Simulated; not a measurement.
Species: Nb. Configuration: [Kr] 4d4 5s1.

Calculated with a radial shooting solver on a logarithmic mesh with Libxc functionals: scalar-relativistic Kohn-Sham, SCAN, spin-polarised, spherical densities, finite nucleus; open shells are filled with parallel spins first (spin-orbit coupling, left out, can overturn this in heavy ions); meta-GGA in the generalised Kohn-Sham scheme; Fermi nuclear charge, rms radius 4.324 fm.

Energy parts (Ry):
part                        energy
total                  -7641.16092
kinetic                 7867.72946
electron-nucleus      -18409.21558
Hartree                 3139.53266
exchange-correlation    -239.20745

Orbitals (lengths in bohr, moments of r in powers of bohr; r(90%) holds 90 % of the orbital's charge):
| orbital | occ. | eigenvalue (Ry) | <r^2> | <1/r> | r(90%) | <r> |
|---|---|---|---|---|---|---|
| 1s up | 1 | -1385.441 | 0.001758 | 42.39 | 0.0646 | 0.03610 |
| 1s down | 1 | -1385.441 | 0.001758 | 42.39 | 0.0646 | 0.03610 |
| 2s up | 1 | -194.7160 | 0.02941 | 9.542 | 0.244 | 0.1579 |
| 2s down | 1 | -194.6873 | 0.02940 | 9.543 | 0.244 | 0.1579 |
| 2p up | 3 | -173.6328 | 0.02319 | 9.271 | 0.224 | 0.1377 |
| 2p down | 3 | -173.6109 | 0.02319 | 9.272 | 0.224 | 0.1377 |
| 3s up | 1 | -32.85258 | 0.2239 | 3.263 | 0.653 | 0.4420 |
| 3s down | 1 | -32.83952 | 0.2240 | 3.261 | 0.653 | 0.4421 |
| 3p up | 3 | -25.88990 | 0.2307 | 3.095 | 0.673 | 0.4451 |
| 3p down | 3 | -25.87371 | 0.2307 | 3.094 | 0.673 | 0.4451 |
| 3d up | 5 | -14.57509 | 0.2262 | 2.854 | 0.694 | 0.4330 |
| 3d down | 5 | -14.54663 | 0.2260 | 2.853 | 0.693 | 0.4330 |
| 4s up | 1 | -4.46118 | 1.543 | 1.159 | 1.70 | 1.167 |
| 4s down | 1 | -4.29013 | 1.520 | 1.171 | 1.69 | 1.158 |
| 4p up | 3 | -2.66241 | 1.977 | 1.019 | 1.95 | 1.311 |
| 4p down | 3 | -2.46225 | 1.919 | 1.035 | 1.92 | 1.293 |
| 5s up | 1 | -0.35901 | 14.30 | 0.3593 | 5.25 | 3.543 |
| 4d up | 4 | -0.28365 | 5.962 | 0.6302 | 3.63 | 2.179 |

The highest occupied level is 4d up at -3.859 eV. Summed over all electrons, <r^2> = 57.19 bohr^2, which gives a Langevin (diamagnetic) susceptibility term of -45.3 x 10^-6 cm^3/mol. For comparison, the ionisation energy in NIST's Atomic Spectra Database is 6.759 eV (measured). In exact Kohn-Sham theory the highest level is minus the ionisation energy, but local and semilocal functionals leave it too shallow, through self-interaction and a potential that decays too fast; potentials with the right tail come closer. The electron density at the nucleus is 8.401e+04 e/bohr^3 (large components only). The spin density at the nucleus is 7.23 e/bohr^3 (1s 0.04, 2s -0.65, 3s 0.69, 4s -3.03, 5s 10.17).

Cost: the run behind this took 0.22 s on one thread (processor not recorded).
